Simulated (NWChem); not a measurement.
System: C$_{2}$H$_{6}$O$_{2}$Si; SMILES C1(OCO1)[SiH3]

```xyz
11

Si     0.1334    -1.6763     0.0000
C     -0.6161     0.0932     0.0000
O     -0.0885     0.9255    -1.0278
C      0.4357     1.7356     0.0000
O     -0.0885     0.9255     1.0278
H     -0.3244    -2.4061     1.2196
H      1.6195    -1.5542     0.0000
H     -0.3244    -2.4061    -1.2196
H     -1.7276     0.0930     0.0000
H      0.0207     2.7646     0.0000
H      1.5436     1.7797     0.0000
```
Atoms are numbered in this order, from 1.

Level: PBE0/def2-SVP (NWChem), optimised geometry, unscaled harmonic frequencies. 

```
frequency (cm⁻¹)  IR intensity (km/mol)
----------------  ---------------------
106                                 2.0
153                                 0.0
209                                 0.0
287                                10.4
524                                18.8
612                                49.9
770                                28.5
901                               228.1
916                                26.7
932                                22.7
940                                32.0
998                                78.8
1058                                5.5
1100                                0.9
1129                              228.9
1156                               34.7
1162                               17.6
1249                                0.8
1331                               34.2
1409                                9.4
1553                                9.3
2238                               53.0
2248                              103.1
2259                               90.4
2984                              118.7
3001                               85.7
3050                               69.0
```

- zero-point energy = 49.0 kcal/mol
- thermal correction to the enthalpy at 298.15 K (with zero-point energy) = 53.3 kcal/mol
- heat capacity Cv = 20.3 cal/(mol K)
- entropy at 298.15 K and 1 atm (symmetry number 1) = 77.1 cal/(mol K)
- dipole moment = 0.22 D

Rigid rotor and harmonic oscillator.
